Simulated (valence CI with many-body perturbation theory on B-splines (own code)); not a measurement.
## Which ion has this spectrum?

A relativistic CI+MBPT calculation for an atom or ion with 24 electrons gives these levels (cm⁻¹):

```
J  Parity        E     g
4    even        0  1.22
2    even    76505  1.24
0    even   258985      
3    even   914738  1.31
4    even   919996  1.18
1    even   962554  1.23
6    even   988349  1.09
5    even   991158  1.12
2    even  1061642  0.99
3    even  1075256  1.06
0    even  1156374      
4    even  1207132  1.05
1    even  1218737  1.25
2    even  1222065  1.11
```

The energies are calculated, and their last digits are not significant.

(1) Which is it?
A. At61+
B. Bi59+
C. Po60+
D. Pb58+

Results:

(1) B. Bi59+, ground level (3d3/2^4 3d5/2^2) J=4.

The calculation behind this took 5.3 min on one thread of Intel Xeon at 2.3 GHz. The host was shared with other jobs.
